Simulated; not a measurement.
All-electron atom: the palladium ion Pd3+ in [Kr] 4d7. Method: Dirac Kohn-Sham, HCTH/407, spin-unpolarised, spherical densities, finite nucleus; open shells fill j = l - 1/2 first; Fermi nuclear charge, rms radius 4.5318 fm; computed with a radial shooting solver on a logarithmic mesh with Libxc functionals.

Unscreened Slater integrals over Kohn-Sham orbitals (cm^-1). Large and small components are both included.

integral          value
F0(4d5/2,4d5/2)  152840
F2(4d5/2,4d5/2)   76969
F4(4d5/2,4d5/2)   50570
F0(4d5/2,4d3/2)  153590
F2(4d5/2,4d3/2)   77339
G2(4d5/2,4d3/2)   77300
G4(4d5/2,4d3/2)   50793
F0(4d5/2,4p3/2)  169060
F2(4d5/2,4p3/2)   84378
G1(4d5/2,4p3/2)  106470
G3(4d5/2,4p3/2)   65329
F0(4d5/2,4p1/2)  170830
G3(4d5/2,4p1/2)   64810
F0(4d3/2,4d3/2)  154360
F2(4d3/2,4d3/2)   77725
F0(4d3/2,4p3/2)  170090
F2(4d3/2,4p3/2)   85122
G1(4d3/2,4p3/2)  107620
G3(4d3/2,4p3/2)   66060
F0(4d3/2,4p1/2)  171890
G1(4d3/2,4p1/2)  107070
F0(4p3/2,4p3/2)  191630
F2(4p3/2,4p3/2)  100770
F0(4p3/2,4p1/2)  194270
G2(4p3/2,4p1/2)  101870
F0(4p1/2,4p1/2)  197050

Time and hardware: the run behind this took 0.1 s of wall time on one thread (processor not recorded).
